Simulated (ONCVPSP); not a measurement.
Th: excitation energies, all-electron against ONCV

Th (Z = 90), optimised norm-conserving Vanderbilt (ONCV), made with ONCVPSP 4.0.1 (PBE, scalar-relativistic). Core [Xe] 4f14 5d10, reference 6s2 6p6 6d2 (charge +2). Waves: 6s: rc 1.70 bohr, ncon 4, nbas 7, qcut 3 1/bohr, 2 projectors, debl 1.5 Ha; 6p: rc 2.00 bohr, ncon 4, nbas 7, qcut 3.5 1/bohr, 2 projectors, debl 1.2 Ha; 6d: rc 3.60 bohr, ncon 4, nbas 8, qcut 4.4 1/bohr, 3 projectors, debl 2.7 Ha; f scattering state at 0.03 Ha: rc 3.60 bohr, ncon 4, nbas 8, qcut 3.1 1/bohr, 2 projectors, debl 2.1 Ha. Local part: polynomial inside 1.65 bohr (lpopt 5, dvloc0 3 Ha). Core correction: Teter function, fcfact 5.25, rcfact 1.45.

In the s channel the program set the typed energies aside and used -2.161, 0.250 Ha. In the p channel the program set the typed energies aside and used -1.329, 0.250 Ha. In the f channel the program set the typed energies aside and used -0.611, 1.489 Ha.

Energies are relative to the spin-unpolarised reference configuration 6s2 6p6 6d2; without spin polarisation the order of configurations can differ from experiment.

```
valence configuration  charge  ΔE all-electron (eV)  error AE − PS (meV)
      6s2 6p6 6d2 7s1      +1               -12.183                 -0.1
          6s2 6p6 6d1      +3                18.818                  -17
          6s2 6p6 6d3      +1               -11.270                 -5.9
```

Task: What are ΔE and the potential's error for 6s2 6p6 6d2 7s2?

Result: ΔE = -19.070 eV all-electron; the error (AE − PS) is -5.3 meV.

Note: ghosts flagged at negative energy: f at -1192.7 eV; GHOST(+) flagged for s at 109.9 eV, f at 276.1 eV, f at 437.5 eV. A true bound ghost makes a file unfit for plane-wave use.

Time and hardware: the ONCVPSP run behind this took 7.5 s on one thread (processor not recorded).
